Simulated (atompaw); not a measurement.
lanthanum (La): PAW (atompaw) pseudisation with PBE, scalar-relativistic reference atom.

atompaw 4.2.0.5 was run on this input:

```
La 57
GGA-PBE scalarrelativistic loggrid 2001 logderivrange -5 5 251
6 6 5 4 0 0
6 0 1.5
6 1 0.5
5 2 1
4 3 0
0 0 0
c
c
c
c
v
v
c
c
c
v
v
c
c
v
v
3
3.00 2.70 2.05 2.45
n
n
y
3.15
n
y
4.35
n
custom rrkj gramschmidtortho besselshape
bessel
2.80
2.65
2.30
2.75
3.00
3.00
2.10
2.10
PWSCFOUT
UPFDX 0.0125d0 UPFXMIN -7.d0 UPFZMESH 57.d0
END
```

Command:

```bash
atompaw < La.input > La.log
```

Output (summary file):

```
[... start of the log left out ...]
         rc =    3.0002549468383508
        irc =         1512
   rc_shape =    2.7127927560175964
    rc_vloc =    2.0599437460563115
    rc_core =    2.4528719803042209
   Vloc: truncated form - Vps(r)=A.sin(qr)/r for r<rc
   Projector type: RRKJ pseudization + Gram-Schmidt ortho.
   Bessel compensation charge shape zeroed at   2.7128E+00

 Number of basis functions     8
 No.   n  nodes  l      Energy         Cp coeff         Occ
  1    5    4    0   -0.2902448E+01  0.1000000E+01  0.2000000E+01
  2    6    5    0   -0.2935466E+00 -0.3580227E+00  0.1500000E+01
  3    5    3    1   -0.1687346E+01  0.1000000E+01  0.6000000E+01
  4    6    4    1   -0.1187347E+00  0.5406075E+00  0.5000000E+00
  5    5    2    2   -0.2600126E+00  0.1000000E+01  0.1000000E+01
  6  999    3    2    0.3150000E+01  0.1017910E+02  0.0000000E+00
  7    4    0    3   -0.3606458E+00  0.1000000E+01  0.0000000E+00
  8  999    1    3    0.4350000E+01  0.1156717E+00  0.0000000E+00

 Eigenvalues of overlap operator (in the basis of projectors):
    1       -3.63043006E+02
    2        1.72484962E-01
    3        6.99467802E-01
    4        1.65844046E+00
    5        2.04003524E+00
    6        2.34908778E+00
    7        2.98852591E+02
    8        8.43394229E+02

The overlap operator has at least one negative eigenvalue!
It might be not positive definite...
Program is stopping.
This probably means that your projectors are too similar
or that your PAW basis is incomplete.
Advice: try to change your input parameters (f.i. : reference energies).
```

The run stopped because the overlap operator built from these waves and projectors is not positive definite.

The run took about 13 s on one core of a shared server CPU.
